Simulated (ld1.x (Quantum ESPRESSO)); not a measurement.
# californium: PAW pseudisation with PBE, scalar-relativistic reference atom.

```json
{
 "Element": "californium",
 "Generator": "ld1.x (Quantum ESPRESSO) 7.5",
 "Type": "PAW",
 "Functional": "PBE",
 "Relativity": "scalar-relativistic",
 "Frozen core": "[Xe] 4f14 5d10",
 "Valence charge": "20",
 "Reference configuration": "5f10 6s2 6p6 6d0 7s1.5 7p0.5",
 "Partial waves": "6s (bound): rcut 1.65, rcutus 1.95 bohr; 7s (bound): rcut 1.65, rcutus 1.95 bohr; 6p (bound): rcut 2.15, rcutus 3.00 bohr; 7p (bound): rcut 2.15, rcutus 3.00 bohr; 6d (bound, empty): rcut 2.80, rcutus 3.90 bohr; 6d channel at 3.5 Ry: rcut 2.80, rcutus 3.90 bohr; 5f (bound): rcut 1.30, rcutus 1.50 bohr; 5f channel at 3.05 Ry: rcut 1.30, rcutus 1.50 bohr",
 "Local potential": "all-electron potential smoothed inside 1.15 bohr (lloc = -1)",
 "Core correction": "Bessel-smoothed model core inside 0.85 bohr",
 "Augmentation charge": "BESSEL, radius 1.10 bohr"
}
```

All-electron outer shells of the reference configuration (PBE, scalar-relativistic, ld1.x):

| shell | level (eV) | outermost node (bohr) | outermost maximum (bohr) |
| --- | --- | --- | --- |
| 5p | -263.12 | 0.37 | 0.63 |
| 5d | -127.37 | 0.39 | 0.71 |
| 6s | -57.26 | 0.69 | 1.18 |
| 6p | -25.09 | 0.79 | 1.44 |
| 5f | -5.00 | 0.38 | 0.87 |
| 7s | -4.56 | 1.56 | 3.25 |
| 6d | -1.41 | 0.95 | 2.38 |
| 7p | -1.29 | 2.04 | 4.97 |

Results:

```json
{
  "Configuration tests": "2 of 7 tests not solved or not reliable; not counted: 5f9 6s2 6p6 6d1 7s1 7p0 (solver errors, printed error -4.2 eV); 5f8 6s2 6p6 6d0 7s0 7p0 (solver errors, printed error -2366 eV)",
  "Lowest eigenvalue of the overlap operator": "-0.85 (p channel); it is negative, so in a basis up to 400 Ry S is not positive definite and the file is unfit for use"
}
```

The ghost test of this file was not conclusive. Its overlap operator is not positive definite in a basis up to 400 Ry (lowest eigenvalue s -0.24, p -0.85, f -0.20), so the file is unfit for use: the generalised eigenproblem breaks down once the basis is large enough, and its test numbers describe a broken file.

Generation and tests took about 7.8 s on one core of a shared server CPU.
